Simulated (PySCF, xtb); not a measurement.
C4H3BrClF, SMILES C=C=C(Cl)[C@H](F)Br. The values are those of a single conformer.

Harmonic wavenumbers (cm⁻¹) from xtb with GFN2-xTB at its own minimum, in rising order: 23, 99, 111, 211, 261, 277, 366, 430, 482, 559, 642, 719, 874, 940, 959, 1070, 1155, 1254, 1272, 1414, 2062, 2938, 3076, 3086.

Problem. What does B3LYP-D3(BJ)/def2-SVP (PySCF) give at its own minimum? (An estimate is asked for; the answer gives what the named calculation found.)

Solution. 47, 120, 132, 224, 285, 308, 413, 475, 522, 588, 697, 765, 905, 990, 1015, 1141, 1219, 1281, 1362, 1457, 2074, 3114, 3117, 3201. Paired by order, the mean absolute difference is 49 cm⁻¹ and the zero-point energies are 34.7 and 36.4 kcal/mol.
